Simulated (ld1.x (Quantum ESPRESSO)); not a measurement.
**tellurium (Te): ultrasoft pseudisation with PBE, scalar-relativistic reference atom.**

* Element: tellurium (Te)
* Generator: ld1.x (Quantum ESPRESSO) 7.5
* Type: ultrasoft
* Functional: PBE
* Relativity: scalar-relativistic
* Frozen core: [Kr] 4d10
* Valence charge: 6
* Reference configuration: 5s2 5p3 (charge +1)
* Partial waves: 5s (bound): rcut 1.60, rcutus 1.95 bohr; 5s channel at -1.2 Ry: rcut 1.60, rcutus 1.95 bohr; 5p (bound): rcut 1.55, rcutus 1.70 bohr; 5p channel at 3.1 Ry: rcut 1.55, rcutus 1.70 bohr
* Local potential: all-electron potential smoothed inside 1.95 bohr (lloc = -2)
* Core correction: Bessel-smoothed model core inside 1.25 bohr
* Augmentation charge: built from norm-conserving waves at rcut, not smoothed further

Problem. Does the generator finish with these settings?

Solution. No. ld1.x (Quantum ESPRESSO) 7.5 stopped with "run_pseudo: Errors in PS-KS equation": the pseudo-atom solver did not find the valence states with the expected number of nodes, which is the usual sign of a ghost state. Before that it printed "Warning: n=2, l=1 expected 0 nodes, found 1".

Cost: the run behind this lasted 0.59 s of wall time on one thread (processor not recorded).
